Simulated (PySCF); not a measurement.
The vertical singlet excitations below were computed for one of the candidates. Method: TDDFT PBE0/def2-SVPD, vertical, gas phase, core orbitals frozen in the response (PySCF). Geometries: GFN2-xTB, one conformer each.

```
state  E (eV)       f   main configurations (H = HOMO, L = LUMO)
   S1    4.75  0.0048                     H→L (83%), H→L+1 (12%)
   S2    6.17   0.047                     H→L+1 (84%), H→L (11%)
   S3    6.59   0.013                                H→L+2 (96%)
   S4    6.66   0.158                 H-1→L (78%), H-1→L+1 (14%)
   S5    7.19   0.103                                H-2→L (75%)
   S6    7.20  0.0058                   H→L+3 (79%), H→L+4 (12%)
   S7    7.46   0.014                   H→L+4 (80%), H→L+3 (10%)
   S8    7.62   0.017  H-1→L+2 (53%), H→L+5 (22%), H-1→L+1 (12%)
```

Triplets computed (Tamm–Dancoff): 3.94, 4.44, 4.93 eV.

Question: Which candidate is it? All have the formula C5H8FN.
A. `CC(C)(C#N)CF`
B. `F[C@H]1[C@H](/C=N\[H])CC1`
C. `C(=C)[C@@H](F)/C=N\C`
D. `C/N=C(C)/C=C/F`
E. `CCC[C@H](F)C#N`

Answer: C. Its S1 lies at 4.75 eV; the nearest of the others has S1 at 5.20 eV. S1 is HOMO→LUMO (83%), HOMO→LUMO+1 (12%). Löwdin shares by element: HOMO nitrogen 48%, carbon 28% or more (atoms not listed hold the other 24%); LUMO carbon 51% or more, nitrogen 23% (atoms not listed hold the other 26%). At the same level the other candidates give, for their lowest levels:
- `C/N=C(C)/C=C/F`: 4.10 eV (f 0.000); 5.26 eV (f 0.291); 6.56 eV (f 0.006); 6.59 eV (f 0.015); 7.05 eV (f 0.041); T1 3.05 eV; HOMO -6.98, LUMO -1.24 eV
- `CC(C)(C#N)CF`: 7.83 eV (f 0.001); 8.17 eV (f 0.005); 8.25 eV (f 0.006); 8.71 eV (f 0.067); 8.82 eV (f 0.060); T1 6.46 eV; HOMO -9.45, LUMO 0.29 eV
- `CCC[C@H](F)C#N`: 7.29 eV (f 0.000); 8.04 eV (f 0.004); 8.34 eV (f 0.008); 8.41 eV (f 0.013); 8.55 eV (f 0.001); T1 6.26 eV; HOMO -9.62, LUMO -0.30 eV
- `[H]/N=C\[C@@H]1CC[C@H]1F`: 5.20 eV (f 0.002); 7.00 eV (f 0.014); 7.40 eV (f 0.005); 7.51 eV (f 0.035); 7.67 eV (f 0.029); T1 4.35 eV; HOMO -7.48, LUMO -0.27 eV

Conformer computed: `[CH2:1]=[CH:2][C@@H:3]([F:4])/[CH:5]=[N:6]\[CH3:7]`: C1–C2–C3–F4 -14°, C2–C3–C5–N6 78°.

Time and hardware: 5 timed runs behind this (TDDFT PBE0/def2-SVPD; inputs of 15 atoms) needed 21 to 68 s of wall time each (median 34 s), on one thread of various AMD EPYC and Arm Neoverse processors (where recorded). Some hosts were shared with other jobs, which can slow a run.
